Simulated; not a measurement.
An input meant for NbCpO(NMe2)2 (C₉H₁₇N₂NbO) (charge 0, singlet; atoms displaced at random, 0.03 Å in each coordinate).

```yaml
crystal:
  periodic: [false, false, false]
  atoms:
    - {symbol: Nb, position_ang: [0.735682, 0.018400, -0.011219]}
    - {symbol: C, position_ang: [-0.547918, -0.039298, 2.222947]}
    - {symbol: C, position_ang: [0.198837, 1.095410, 2.219405]}
    - {symbol: C, position_ang: [1.568854, 0.657176, 2.241272]}
    - {symbol: C, position_ang: [1.637769, -0.711935, 2.162143]}
    - {symbol: C, position_ang: [0.290791, -1.174650, 2.165380]}
    - {symbol: H, position_ang: [-1.661097, -0.119921, 2.212056]}
    - {symbol: H, position_ang: [-0.075581, 2.186043, 2.270532]}
    - {symbol: H, position_ang: [2.487097, 1.334734, 2.207031]}
    - {symbol: H, position_ang: [2.508641, -1.385532, 2.165751]}
    - {symbol: H, position_ang: [-0.059906, -2.220490, 2.121742]}
    - {symbol: O, position_ang: [2.275641, 0.083574, -0.688746]}
    - {symbol: N, position_ang: [-0.152809, 1.668822, -0.805287]}
    - {symbol: C, position_ang: [0.554517, 2.596372, -1.687979]}
    - {symbol: C, position_ang: [-1.512882, 1.969959, -0.550153]}
    - {symbol: H, position_ang: [-0.020354, 2.683047, -2.657880]}
    - {symbol: H, position_ang: [1.528639, 2.241288, -1.876437]}
    - {symbol: H, position_ang: [0.488203, 3.567885, -1.278567]}
    - {symbol: H, position_ang: [-2.031667, 1.177033, 0.068568]}
    - {symbol: H, position_ang: [-1.612621, 2.980754, 0.019412]}
    - {symbol: H, position_ang: [-2.136663, 2.036727, -1.534452]}
    - {symbol: N, position_ang: [-0.134653, -1.584722, -0.815389]}
    - {symbol: C, position_ang: [-1.470147, -1.965975, -0.651597]}
    - {symbol: C, position_ang: [0.573005, -2.514945, -1.764770]}
    - {symbol: H, position_ang: [-2.025572, -2.029208, -1.631233]}
    - {symbol: H, position_ang: [-2.024056, -1.224828, 0.022337]}
    - {symbol: H, position_ang: [-1.542626, -2.950382, -0.172678]}
    - {symbol: H, position_ang: [1.629849, -2.139963, -1.969560]}
    - {symbol: H, position_ang: [0.644681, -3.482591, -1.365671]}
    - {symbol: H, position_ang: [0.120524, -2.590210, -2.777520]}
basis:
  gaussian: {orbitals: def2-SVP}
total_charge: -1
magnetization: {spin_polarized: true, initial_magnetization: 9}
hamiltonian: {xc: {name: HSE06}, dispersion: d4}
scf: {omitted_lower_state_checks: [starts]}
```

```sh
$ dft run in.yaml --threads 4 --pin off --events-out ev --progress --plain --max-ram 6963MiB
```

Shortened log:

```
Functional definition: HSE06
3217 factors; their error is unknown
213 factors; integrals over basis functions are off by at most 2.2e-7 eV
mean field evaluation 1: about -16121.4536 eV, gradient 6.0e1 eV
mean field evaluation 2: about -15794.9364 eV, gradient 2.0e2 eV
mean field evaluation 4: about -16109.2843 eV, gradient 7.4e1 eV
mean field evaluation 8: about -16141.5441 eV, gradient 6.6e-1 eV
mean field evaluation 16: about -16141.5371 eV, gradient 8.7e-5 eV
mean field -16141.53713019 eV, -593.1905484077 hartree, gradient 5.7e-6 eV, S^2 24.773205; 0 other end points of the search recorded, 0 dependent functions left out
reference -16141.53723624 eV, -593.1905523050 hartree; 58, 49 occupied and 226, 235 virtual orbitals, 3217 factors
Total energy: -16142.36309144 eV, -593.2209019236 hartree
Checks for a lower state left out: starts
```

Task: Something in this input is off. What?

Result: The spin is set far too high (9 unpaired electrons typed, 0 in the singlet as meant). The run converged. The result belongs to that input, not to the species as meant. The highest occupied level of an anion often lies above zero with these methods, and sets without diffuse functions describe the outer electron poorly.

Time and hardware: the run behind this (30 atoms in its input) took 91 s (wall time) on 4 threads of Arm Neoverse V2. The host was shared, so the time is rough. The program was a development build.
